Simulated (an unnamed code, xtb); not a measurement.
# Relative energy of two isomers of C4H6BClSi

Structure I: `BC1=CC=C[Si@@H]1Cl`, a singlet. Structure II: `BC1=C[Si@@H](Cl)C=C1`, a singlet. Both are isolated molecules in the gas phase, relaxed with r2SCAN-D4/def2-SVP; the shapes shown needn't be the lowest conformers.

I (Å):

```xyz
13

C     0.7799   -0.4668    1.1651
C     0.6070    0.1010   -0.0737
C    -0.2543   -0.5822   -1.0576
C    -0.8230   -1.7472   -0.6541
B     1.6527    0.1727    2.2526
Cl   -1.7230   -2.2058    2.4832
Si   -0.1940   -2.0664    1.0866
H     2.1634    1.2514    2.0397
H     1.8460   -0.3705    3.3156
H     1.0930    1.0479   -0.3491
H    -0.4088   -0.1390   -2.0491
H    -1.4859   -2.3280   -1.3014
H     0.6258   -3.3055    1.1965
```

II (Å):

```csv
atom,x (Å),y (Å),z (Å)
C,0.9142,-0.3653,0.9379
C,0.1958,0.0700,-0.1447
C,-0.5759,-2.3147,0.8882
C,0.4583,-1.6834,1.4906
B,2.0960,0.4533,1.5196
Cl,-1.0147,-2.0196,-2.3894
Si,-1.1516,-1.1984,-0.4871
H,2.4046,1.4962,0.9945
H,2.7082,0.0626,2.4865
H,0.4326,1.0145,-0.6437
H,-2.5339,-0.6628,-0.3348
H,-0.9604,-3.2770,1.2351
H,0.9824,-2.0930,2.3638
```

Quicker runs give these differences E(II) − E(I): GFN2-xTB +0.139 eV; HF/STO-3G +0.062 eV (at GFN2-xTB geometries); r2SCAN-D4/def2-SVP//GFN2-xTB +0.192 eV.

Q: Estimate E(II) − E(I) at the level CCSD(T)/def2-SVP + ΔMP2/def2-TZVPP.

A: Calculated at CCSD(T)/def2-SVP + ΔMP2/def2-TZVPP: E(II) − E(I) = +0.159 eV, so structure I lies lower.

How the difference moves with the method:

```
                             level            geometry  E(II) − E(I) (eV)  departure from the last row (eV)  job, with rough time for the two
                          GFN2-xTB            GFN2-xTB              +0.139                            −0.019                      optimisation
                         HF/STO-3G            GFN2-xTB              +0.062                            −0.096               single point, 3.9 s
      r2SCAN-D4/def2-SVP//GFN2-xTB            GFN2-xTB              +0.192                            +0.033                single point, 16 s
                r2SCAN-D4/def2-SVP  r2SCAN-D4/def2-SVP              +0.223                            +0.065             optimisation, 3.6 min
                       HF/def2-SVP  r2SCAN-D4/def2-SVP              +0.171                            +0.012           part of the CCSD(T) run
                      MP2/def2-SVP  r2SCAN-D4/def2-SVP              +0.190                            +0.031           part of the CCSD(T) run
                  CCSD(T)/def2-SVP  r2SCAN-D4/def2-SVP              +0.164                            +0.005                      single point
CCSD(T)/def2-SVP + ΔMP2/def2-TZVPP  r2SCAN-D4/def2-SVP              +0.159                                                 single point, 3 min
```

As drawn, both hold the same kinds of bond in the same numbers.

The levels shown agree on the order. The largest departure from CCSD(T)/def2-SVP + ΔMP2/def2-TZVPP is that of HF/STO-3G, 0.096 eV. The last row adds to CCSD(T) the change of the MP2 difference between the two basis sets, here −0.005 eV.

With thermal terms from frequencies at re-optimised GFN2-xTB minima (ideal gas, soft modes damped towards free rotors, one conformer each, 298.15 K, 1 atm): on the last row, ΔE + ΔZPE = +0.159, ΔH = +0.158, ΔG = +0.163 eV.

The correlated steps freeze 15 core orbitals. Run with the unnamed code, xtb 6.7.1; the last row on 2 threads of Intel(R) Xeon(R) Processor @ 2.50GHz (Skylake/Cascade Lake) on a shared host.
